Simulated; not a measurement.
Job for Al(H)2(Me)(PH3) (CH8AlP), SMILES P.[CH3][AlH2] (of its parts, which are bonded in the computed structure), neutral, multiplicity 1, B3LYP-D3(BJ)/def2-SVP.

Input:
```yaml
crystal:
  periodic: [false, false, false]
  atoms:
    - {symbol: Al, position_ang: [-0.68291229, -0.19154924, 0.81784334]}
    - {symbol: H, position_ang: [0.12598586, -1.43829343, 1.34917575]}
    - {symbol: H, position_ang: [-2.06977008, -0.58130542, 0.21420399]}
    - {symbol: C, position_ang: [-0.19602239, 1.65423052, 1.37998907]}
    - {symbol: H, position_ang: [-0.71248454, 1.97421432, 2.29336521]}
    - {symbol: H, position_ang: [-0.43943207, 2.41025468, 0.62183681]}
    - {symbol: H, position_ang: [0.87593512, 1.76751893, 1.58892771]}
    - {symbol: P, position_ang: [0.61118229, -0.56822681, -1.32049631]}
    - {symbol: H, position_ang: [1.92113858, -0.84957913, -0.97819098]}
    - {symbol: H, position_ang: [0.90264819, -0.30251454, -2.65140739]}
    - {symbol: H, position_ang: [0.28223853, -1.89213644, -1.54236441]}
basis:
  gaussian:
    orbitals: def2-SVP
hamiltonian:
  xc: b3lyp
  dispersion: d3bj
relax: {f_tol: 0.002, max_steps: 200}
```

Log of the run:

```
WARN dft: RAYON_NUM_THREADS=1 ignored (pool sized by the plan → 1); use --threads N
Functional definition: B3LYP
integrals: 0.04 GiB planned
947 factors; integrals over basis functions are off by at most 3.9e-4 eV
mean field: 0.31 GiB planned
mean field evaluation 1: about -17041.9437 eV, gradient 4.9e1 eV
mean field evaluation 2: about -17038.0675 eV, gradient 5.8e1 eV
mean field evaluation 4: about -17048.0953 eV, gradient 1.1e0 eV
mean field evaluation 8: about -17048.1057 eV, gradient 1.1e-2 eV
mean field -17048.10571995 eV, -626.5063295869 hartree, gradient 8.6e-6 eV, S^2 0.000000; 0 other end points of the search recorded, 0 dependent functions left out
the calculation of the forces begins
reference -17048.10598011 eV, -626.5063391479 hartree; 21, 21 occupied and 69, 69 virtual orbitals, 947 factors
relax step   1: F+E_penalty+E_count = -17048.47768230 eV  Δ(F+E_penalty+E_count) = +0.000e0 eV  max|allowed force component| = 8.802e-1 eV/Å  Δτ_max = 0.0000 Å  (23 SCF iters, accepted)
these checks for a lower state are left out or cut short: starts, cluster_reference, orbital_swaps, neighbouring_geometries, increment
integrals: 0.04 GiB planned
947 factors; integrals over basis functions are off by at most 4.6e-4 eV
mean field: 0.31 GiB planned
mean field evaluation 16: about -17048.3042 eV, gradient 1.6e-1 eV
mean field -17048.31129885 eV, -626.5138844722 hartree, gradient 8.8e-6 eV, S^2 0.000000; 0 other end points of the search recorded, 0 dependent functions left out
the calculation of the forces begins
reference -17048.31156078 eV, -626.5138940981 hartree; 21, 21 occupied and 69, 69 virtual orbitals, 947 factors
relax step   2: F+E_penalty+E_count = -17048.67326076 eV  Δ(F+E_penalty+E_count) = -1.956e-1 eV  max|allowed force component| = 4.152e-1 eV/Å  Δτ_max = 0.1945 Å  (25 SCF iters, accepted)
these checks for a lower state are left out or cut short: starts, cluster_reference, orbital_swaps, neighbouring_geometries, increment
integrals: 0.04 GiB planned
947 factors; integrals over basis functions are off by at most 4.8e-4 eV
mean field: 0.31 GiB planned
mean field -17048.33600096 eV, -626.5147922580 hartree, gradient 2.8e-5 eV, S^2 0.000000; 0 other end points of the search recorded, 0 dependent functions left out
the calculation of the forces begins
reference -17048.33626309 eV, -626.5148018913 hartree; 21, 21 occupied and 69, 69 virtual orbitals, 947 factors
relax step   3: F+E_penalty+E_count = -17048.69762552 eV  Δ(F+E_penalty+E_count) = -2.436e-2 eV  max|allowed force component| = 2.322e-1 eV/Å  Δτ_max = 0.0995 Å  (22 SCF iters, accepted)
these checks for a lower state are left out or cut short: starts, cluster_reference, orbital_swaps, neighbouring_geometries, increment
integrals: 0.04 GiB planned
947 factors; integrals over basis functions are off by at most 4.7e-4 eV
mean field: 0.31 GiB planned
mean field evaluation 32: about -17048.3625 eV, gradient 2.4e-5 eV
mean field -17048.36252187 eV, -626.5157668835 hartree, gradient 2.4e-5 eV, S^2 0.000000; 0 other end points of the search recorded, 0 dependent functions left out
the calculation of the forces begins
reference -17048.36278532 eV, -626.5157765652 hartree; 21, 21 occupied and 69, 69 virtual orbitals, 947 factors
relax step   4: F+E_penalty+E_count = -17048.72427475 eV  Δ(F+E_penalty+E_count) = -2.665e-2 eV  max|allowed force component| = 1.742e-1 eV/Å  Δτ_max = 0.1844 Å  (24 SCF iters, accepted)
these checks for a lower state are left out or cut short: starts, cluster_reference, orbital_swaps, neighbouring_geometries, increment
integrals: 0.04 GiB planned
947 factors; integrals over basis functions are off by at most 5.4e-4 eV
mean field: 0.31 GiB planned
mean field -17048.32987952 eV, -626.5145672993 hartree, gradient 1.9e-5 eV, S^2 0.000000; 0 other end points of the search recorded, 0 dependent functions left out
the calculation of the forces begins
reference -17048.33014612 eV, -626.5145770967 hartree; 21, 21 occupied and 69, 69 virtual orbitals, 947 factors
relax step   5: F+E_penalty+E_count = -17048.68882229 eV  Δ(F+E_penalty+E_count) = +3.545e-2 eV  max|allowed force component| = 5.076e-1 eV/Å  Δτ_max = 0.1999 Å  (24 SCF iters, rejected (line search))
these checks for a lower state are left out or cut short: starts, cluster_reference, orbital_swaps, neighbouring_geometries, increment
integrals: 0.04 GiB planned
947 factors; integrals over basis functions are off by at most 4.7e-4 eV
mean field: 0.31 GiB planned
mean field -17048.37095439 eV, -626.5160767729 hartree, gradient 2.3e-5 eV, S^2 0.000000; 0 other end points of the search recorded, 0 dependent functions left out
the calculation of the forces begins
reference -17048.37121807 eV, -626.5160864631 hartree; 21, 21 occupied and 69, 69 virtual orbitals, 947 factors
relax step   6: F+E_penalty+E_count = -17048.73402931 eV  Δ(F+E_penalty+E_count) = -9.755e-3 eV  max|allowed force component| = 5.227e-2 eV/Å  Δτ_max = 0.1000 Å  (22 SCF iters, accepted)
these checks for a lower state are left out or cut short: starts, cluster_reference, orbital_swaps, neighbouring_geometries, increment
integrals: 0.04 GiB planned
947 factors; integrals over basis functions are off by at most 4.7e-4 eV
mean field: 0.31 GiB planned
mean field -17048.37386344 eV, -626.5161836785 hartree, gradient 3.3e-5 eV, S^2 0.000000; 0 other end points of the search recorded, 0 dependent functions left out
the calculation of the forces begins
reference -17048.37412709 eV, -626.5161933674 hartree; 21, 21 occupied and 69, 69 virtual orbitals, 947 factors
relax step   7: F+E_penalty+E_count = -17048.73831824 eV  Δ(F+E_penalty+E_count) = -4.289e-3 eV  max|allowed force component| = 1.096e-1 eV/Å  Δτ_max = 0.0975 Å  (21 SCF iters, accepted)
these checks for a lower state are left out or cut short: starts, cluster_reference, orbital_swaps, neighbouring_geometries, increment
integrals: 0.04 GiB planned
947 factors; integrals over basis functions are off by at most 4.7e-4 eV
mean field: 0.31 GiB planned
mean field -17048.37533176 eV, -626.5162376385 hartree, gradient 2.7e-5 eV, S^2 0.000000; 0 other end points of the search recorded, 0 dependent functions left out
the calculation of the forces begins
reference -17048.37559581 eV, -626.5162473419 hartree; 21, 21 occupied and 69, 69 virtual orbitals, 947 factors
relax step   8: F+E_penalty+E_count = -17048.74106102 eV  Δ(F+E_penalty+E_count) = -2.743e-3 eV  max|allowed force component| = 1.011e-2 eV/Å  Δτ_max = 0.0517 Å  (21 SCF iters, accepted)
these checks for a lower state are left out or cut short: starts, cluster_reference, orbital_swaps, neighbouring_geometries, increment
integrals: 0.04 GiB planned
947 factors; integrals over basis functions are off by at most 4.7e-4 eV
mean field: 0.31 GiB planned
mean field -17048.37426238 eV, -626.5161983394 hartree, gradient 2.5e-5 eV, S^2 0.000000; 0 other end points of the search recorded, 0 dependent functions left out
the calculation of the forces begins
reference -17048.37452657 eV, -626.5162080483 hartree; 21, 21 occupied and 69, 69 virtual orbitals, 947 factors
relax step   9: F+E_penalty+E_count = -17048.74170457 eV  Δ(F+E_penalty+E_count) = -6.435e-4 eV  max|allowed force component| = 1.592e-2 eV/Å  Δτ_max = 0.0491 Å  (21 SCF iters, accepted)
these checks for a lower state are left out or cut short: starts, cluster_reference, orbital_swaps, neighbouring_geometries, increment
integrals: 0.04 GiB planned
947 factors; integrals over basis functions are off by at most 4.7e-4 eV
mean field: 0.31 GiB planned
mean field evaluation 64: about -17048.3737 eV, gradient 6.4e-4 eV
mean field -17048.37369032 eV, -626.5161773166 hartree, gradient 1.2e-5 eV, S^2 0.000000; 0 other end points of the search recorded, 0 dependent functions left out
the calculation of the forces begins
reference -17048.37395475 eV, -626.5161870341 hartree; 21, 21 occupied and 69, 69 virtual orbitals, 947 factors
relax step  10: F+E_penalty+E_count = -17048.74169964 eV  Δ(F+E_penalty+E_count) = +4.927e-6 eV  max|allowed force component| = 2.566e-2 eV/Å  Δτ_max = 0.0163 Å  (20 SCF iters, rejected (line search))
these checks for a lower state are left out or cut short: starts, cluster_reference, orbital_swaps, neighbouring_geometries, increment
integrals: 0.04 GiB planned
947 factors; integrals over basis functions are off by at most 4.7e-4 eV
mean field: 0.31 GiB planned
mean field -17048.37418845 eV, -626.5161956224 hartree, gradient 9.4e-6 eV, S^2 0.000000; 0 other end points of the search recorded, 0 dependent functions left out
the calculation of the forces begins
reference -17048.37445276 eV, -626.5162053356 hartree; 21, 21 occupied and 69, 69 virtual orbitals, 947 factors
relax step  11: F+E_penalty+E_count = -17048.74181619 eV  Δ(F+E_penalty+E_count) = -1.116e-4 eV  max|allowed force component| = 2.523e-3 eV/Å  Δτ_max = 0.0081 Å  (20 SCF iters, accepted)
these checks for a lower state are left out or cut short: starts, cluster_reference, orbital_swaps, neighbouring_geometries, increment
integrals: 0.04 GiB planned
947 factors; integrals over basis functions are off by at most 4.8e-4 eV
mean field: 0.31 GiB planned
mean field -17048.37397191 eV, -626.5161876648 hartree, gradient 1.3e-5 eV, S^2 0.000000; 0 other end points of the search recorded, 0 dependent functions left out
the calculation of the forces begins
reference -17048.37423627 eV, -626.5161973799 hartree; 21, 21 occupied and 69, 69 virtual orbitals, 947 factors
relax step  12: F+E_penalty+E_count = -17048.74183561 eV  Δ(F+E_penalty+E_count) = -1.942e-5 eV  max|allowed force component| = 1.678e-3 eV/Å  Δτ_max = 0.0102 Å  (19 SCF iters, accepted)
these checks for a lower state are left out or cut short: starts, cluster_reference, orbital_swaps, neighbouring_geometries, increment
integrals: 0.04 GiB planned
947 factors; integrals over basis functions are off by at most 4.8e-4 eV
mean field: 0.31 GiB planned
mean field -17048.37393308 eV, -626.5161862380 hartree, gradient 6.0e-5 eV, S^2 0.000000; 0 other end points of the search recorded, 0 dependent functions left out
the calculation of the forces begins
reference -17048.37419745 eV, -626.5161959533 hartree; 21, 21 occupied and 69, 69 virtual orbitals, 947 factors
relax step  13: F+E_penalty+E_count = -17048.74184026 eV  Δ(F+E_penalty+E_count) = -4.652e-6 eV  max|allowed force component| = 2.163e-3 eV/Å  Δτ_max = 0.0041 Å  (17 SCF iters, accepted)
these checks for a lower state are left out or cut short: starts, cluster_reference, orbital_swaps, neighbouring_geometries, increment
integrals: 0.04 GiB planned
947 factors; integrals over basis functions are off by at most 4.8e-4 eV
mean field: 0.31 GiB planned
mean field -17048.37395410 eV, -626.5161870103 hartree, gradient 4.2e-6 eV, S^2 0.000000; 0 other end points of the search recorded, 0 dependent functions left out
the calculation of the forces begins
reference -17048.37421846 eV, -626.5161967252 hartree; 21, 21 occupied and 69, 69 virtual orbitals, 947 factors
relax step  14: F+E_penalty+E_count = -17048.74184405 eV  Δ(F+E_penalty+E_count) = -3.785e-6 eV  max|allowed force component| = 1.154e-3 eV/Å  Δτ_max = 0.0056 Å  (20 SCF iters, accepted)
integrals: 0.04 GiB planned
947 factors; integrals over basis functions are off by at most 4.8e-4 eV
mean field: 0.31 GiB planned
mean field evaluation 96: about -17048.3737 eV, gradient 2.6e-1 eV
mean field -17048.37395410 eV, -626.5161870103 hartree, gradient 4.2e-6 eV, S^2 0.000000; 1 other end points of the search recorded, 0 dependent functions left out
the calculation of the forces begins
reference -17048.37421846 eV, -626.5161967252 hartree; 21, 21 occupied and 69, 69 virtual orbitals, 947 factors
Total energy: -17048.74210840 eV, -626.5297164314 hartree
Atom 0 at    -0.736629    -0.249840     0.897741 Å, force    -0.001002     0.000467     0.001154 eV/Å
Atom 1 at    -0.148126    -1.451625     1.774057 Å, force    -0.000125     0.000244    -0.000955 eV/Å
Atom 2 at    -2.151665    -0.477803     0.187786 Å, force     0.000215    -0.000063    -0.000132 eV/Å
Atom 3 at    -0.136534     1.597981     1.274460 Å, force     0.000478    -0.000801    -0.000324 eV/Å
Atom 4 at    -0.657375     1.986615     2.168396 Å, force    -0.000631     0.000410     0.000873 eV/Å
Atom 5 at    -0.361638     2.297983     0.451365 Å, force    -0.000283     0.000156    -0.000281 eV/Å
Atom 6 at     0.944271     1.662120     1.488719 Å, force     0.000459     0.000106    -0.000108 eV/Å
Atom 7 at     0.682781    -0.743562    -1.197196 Å, force     0.000607    -0.000079    -0.000850 eV/Å
Atom 8 at     2.097967    -0.697594    -1.102941 Å, force     0.000208    -0.000099    -0.000749 eV/Å
Atom 9 at     0.528308     0.070005    -2.349663 Å, force    -0.000002    -0.000630     0.001032 eV/Å
Atom 10 at     0.557147    -2.011666    -1.819840 Å, force     0.000075     0.000289     0.000340 eV/Å
Dipole moment:     0.509102    -0.061002    -0.680097 e Å
```

The run converged.

Cost: very roughly 60 core-seconds.
